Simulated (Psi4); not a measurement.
C$_{4}$H$_{10}$N (SMILES CC(C)(C)[NH]), doublet, at a GFN2-xTB geometry, with bond 14-4 at 2.0 times its length; Psi4 with HF/6-31G.

The Psi4 input:
```
memory 2 GB

molecule mol {
0 2
C     0.190152    1.210247   -0.903000
C     0.032423    0.042084    0.081521
C     0.525505   -1.264212   -0.615434
C    -1.446349   -0.163961    0.454907
N     0.773886    0.156890    1.262454
H    -0.401783    1.040118   -1.799228
H    -0.145686    2.134156   -0.435420
H     1.233047    1.329205   -1.193558
H     0.431501   -2.099784    0.071159
H    -0.080138   -1.443924   -1.499529
H     1.568251   -1.159588   -0.903888
H    -1.527983   -0.958470    1.190197
H    -1.842048    0.749692    0.890919
H    -2.611836   -0.677837   -1.306126
H     1.566350    0.786318    1.159818
}

set {
  basis 6-31g
  reference uhf
  guess modhuckel
}

energy('scf')
print_variables()
```

It wrote (shortened):

```
   => Loading Basis Set <=

    Name: 6-31G
    Role: ORBITAL
    Keyword: BASIS

         ---------------------------------------------------------
                                   SCF
               by Justin Turney, Rob Parrish, Andy Simmonett
                          and Daniel G. A. Smith
                              UHF Reference
         ---------------------------------------------------------

  ==> Geometry <==

    Molecular point group: c1
    Full point group: C1

    Geometry (in Angstrom), charge = 0, multiplicity = 2:

       Center              X                  Y                   Z               Mass
    ------------   -----------------  -----------------  -----------------  -----------------
         C            0.181369363396     1.213238400660    -0.931281568447    12.000000000000
         C            0.023640363396     0.045075400660     0.053239431553    12.000000000000
         C            0.516722363396    -1.261220599340    -0.643715568447    12.000000000000
         C           -1.455131636604    -0.160969599340     0.426625431553    12.000000000000
         N            0.765103363396     0.159881400660     1.234172431553    14.003074004430
         H           -0.410565636604     1.043109400660    -1.827509568447     1.007825032230
         H           -0.154468636604     2.137147400660    -0.463701568447     1.007825032230
         H            1.224264363396     1.332196400660    -1.221839568447     1.007825032230
         H            0.422718363396    -2.096792599340     0.042877431553     1.007825032230
         H           -0.088920636604    -1.440932599340    -1.527810568447     1.007825032230
         H            1.559468363396    -1.156596599340    -0.932169568447     1.007825032230
         H           -1.536765636604    -0.955478599340     1.161915431553     1.007825032230
         H           -1.850830636604     0.752683400660     0.862637431553     1.007825032230
         H           -2.620618636604    -0.674845599340    -1.334407568447     1.007825032230
         H            1.557567363396     0.789309400660     1.131536431553     1.007825032230

  Running in c1 symmetry.

  Rotational constants: A =      0.15724  B =      0.15478  C =      0.14914 [cm^-1]
  Rotational constants: A =   4713.97573  B =   4640.13090  C =   4471.20038 [MHz]
  Nuclear repulsion =  187.915943187087038

  Charge       = 0
  Multiplicity = 2
  Electrons    = 41
  Nalpha       = 21
  Nbeta        = 20

  ==> Algorithm <==

[...]
   @DF-UHF iter  15:  -211.43101775998713   -7.19769e-07   2.84268e-06 DIIS
   @DF-UHF iter  16:  -211.43101795821241   -1.98225e-07   1.15527e-06 DIIS
   @DF-UHF iter  17:  -211.43101797964715   -2.14347e-08   4.13416e-07 DIIS
  Energy and wave function converged.

  ==> Post-Iterations <==

   @Spin Contamination Metric:   9.993105735E-03
   @S^2 Expected:                7.500000000E-01
   @S^2 Observed:                7.599931057E-01
   @S   Expected:                5.000000000E-01
   @S   Observed:                5.000000000E-01

    Orbital Energies [Eh]
    ---------------------

    Alpha Occupied:

[...]
    Alpha Virtual:

[...]
    Beta Occupied:

[...]
    Beta Virtual:

[...]
    Final Occupation by Irrep:
              A
    DOCC [    20 ]
    SOCC [     1 ]
    NA   [    21 ]
    NB   [    20 ]

  @DF-UHF Final Energy:  -211.43101797964715

   => Energetics <=

    Nuclear Repulsion Energy =            187.9159431870870378
    One-Electron Energy =                -656.5734026410923434
    Two-Electron Energy =                 257.2264414743581824
    Total Energy =                       -211.4310179796471516

  UHF NO Occupations:
  HONO-2 :   19  A 1.9985273
  HONO-1 :   20  A 1.9981182
  HONO-0 :   21  A 1.0000000
  LUNO+0 :   22  A 0.0018818
  LUNO+1 :   23  A 0.0014727
  LUNO+2 :   24  A 0.0010716
  LUNO+3 :   25  A 0.0003820

Computation Completed

Properties will be evaluated at   0.000000,   0.000000,   0.000000 [a0]

Properties computed using the SCF density matrix

 Multipole Moments:

 ------------------------------------------------------------------------------------
     Multipole            Electronic (a.u.)      Nuclear  (a.u.)        Total (a.u.)
 ------------------------------------------------------------------------------------

 L = 1.  Multiply by 2.5417464519 to convert [e a0] to [Debye]
 Dipole X            :          2.4189704           -1.7816812            0.6372892
 Dipole Y            :          0.7589507           -0.2537686            0.5051821
 Dipole Z            :          3.7094755           -3.8551515           -0.1456760
 Magnitude           :                                                    0.8261767

 ------------------------------------------------------------------------------------

  Variable Map:
  ----------------------------------------------------------------------------
[...]
  Array Variable Map:
  ----------------------------------------------------------------------------
[...]
[...]
```
